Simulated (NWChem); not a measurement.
System: CH5AlF2O; SMILES of its parts O.[CH3][Al]([F])[F]

```xyz
10

Al    -0.0008    -0.1616     0.1370
F      1.4031     0.5899     0.6924
F     -1.4146     0.5811     0.6789
C      0.0071    -2.0486    -0.2925
H      0.9031    -2.3359    -0.8659
H     -0.8779    -2.3398    -0.8809
H      0.0007    -2.6591     0.6255
O      0.0034     0.9675    -1.5075
H     -0.7750     1.5377    -1.4033
H      0.7768     1.5431    -1.3957
```
Atoms are numbered in this order, from 1.

All runs: NWChem. Pople sets run with spherical d functions. Coordinates come from a PBE0/def2-SVP optimisation. B3LYP is NWChem's, with the RPA form of VWN correlation. Atomic charges in e: unrestrained fits to the electrostatic potential beside Mulliken populations; buried atoms are poorly determined by the fit.

For level Hartree-Fock/6-31G*:

```yaml
ESP Al1: 1.28
Mulliken Al1: 1.41
Mulliken F2: -0.63
Mulliken F3: -0.63
ESP C4: -0.67
Mulliken C4: -0.82
ESP O8: -0.77
Mulliken O8: -0.92
```

What are these values for level B3LYP/def2-SVP?

ESP Al1: 1.10
Mulliken Al1: 0.88
Mulliken F2: -0.43
Mulliken F3: -0.43
ESP C4: -0.56
Mulliken C4: -0.35
ESP O8: -0.66
Mulliken O8: -0.21
